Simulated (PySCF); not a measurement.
**Two-component Hartree-Fock for No⁹⁹⁺ (nobelium, charge +99)**

Start: [He] 2s1; 2s1/2 filled at m_j = +1/2. Calculated with PySCF 2.14 in an uncontracted even-tempered set (16 s from 110 bohr⁻², ratio 2.4; 14 p from 150 bohr⁻², ratio 2.4; 5 d from 450 bohr⁻², ratio 2.6; 4 f from 680 bohr⁻², ratio 2.6): generalised Hartree-Fock with the X2C-1e Hamiltonian and a Gaussian nucleus; one run each with spin-orbit coupling (SO) switched off, then screened by Boettger's factors.

```csv
spinor shell,electrons,"ε, spin-free (eV)","ε, screened SO (eV)",weight of nominal j (screened SO),"rms radius, screened SO (bohr)"
1s1/2,2,-165870.0,-165870.0,1.000,0.0128
2s1/2,1,-42701.3,-42701.3,1.000,0.0505
```

```json
{"quantity": "E (hartree)", "spin-free": "-13910.62441", "screened SO": "-13910.62441"}
{"quantity": "M_J", "spin-free": "1/2", "screened SO": "1/2"}
{"quantity": "⟨J²⟩", "spin-free": "0.750", "screened SO": "0.750"}
{"quantity": "⟨L²⟩", "spin-free": "0.000", "screened SO": "0.000"}
{"quantity": "⟨S²⟩", "spin-free": "0.750", "screened SO": "0.750"}
```

Each row is a mean over spinors that exchange with the open shell spreads, by up to 154.04 eV (1s1/2).

Breit and QED terms are absent; they matter most for the inner s and p1/2 levels.

Densities and radii are taken from the X2C orbitals without a picture-change correction, which distorts them close to the nucleus.

Without spin-orbit coupling the j labels of p, d and f shells carry no meaning; the spin-free column gives the mean over the occupied spinors of each nl shell.
